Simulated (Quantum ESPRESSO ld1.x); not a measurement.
Results of a calculation; reference values are marked as such.
The uranium ion U37+, configuration [Kr] 4d10 4f9 (the NIST ground configuration). Code: ld1.x of Quantum ESPRESSO 7.5. Model: Dirac Kohn-Sham, PBEsol, spin-unpolarised, spherical densities, point nucleus; open shells fill j = l - 1/2 first.

Spin-orbit splittings of the eigenvalues, e(l+1/2) - e(l-1/2), with zeta = 2 splitting/(2l+1) and mean radii in bohr:

| shell | occ. | splitting (eV) | zeta (eV) | <r> j=l-1/2 | <r> j=l+1/2 |
|---|---|---|---|---|---|
| 2p | 6 | 3831 | 2554 | 0.04575 | 0.05598 |
| 3p | 6 | 888.4 | 592.3 | 0.1378 | 0.1560 |
| 3d | 10 | 180.6 | 72.24 | 0.1345 | 0.1398 |
| 4p | 6 | 250.1 | 166.7 | 0.3087 | 0.3407 |
| 4d | 10 | 48.15 | 19.26 | 0.3327 | 0.3417 |
| 4f | 9 | 13.64 | 3.897 | 0.3187 | 0.3228 |
| 5p | 0 | 89.89 | 59.93 | 0.5829 | 0.6270 |

Timing: the calculation behind this took 0.92 s of wall time on one thread (processor not recorded).
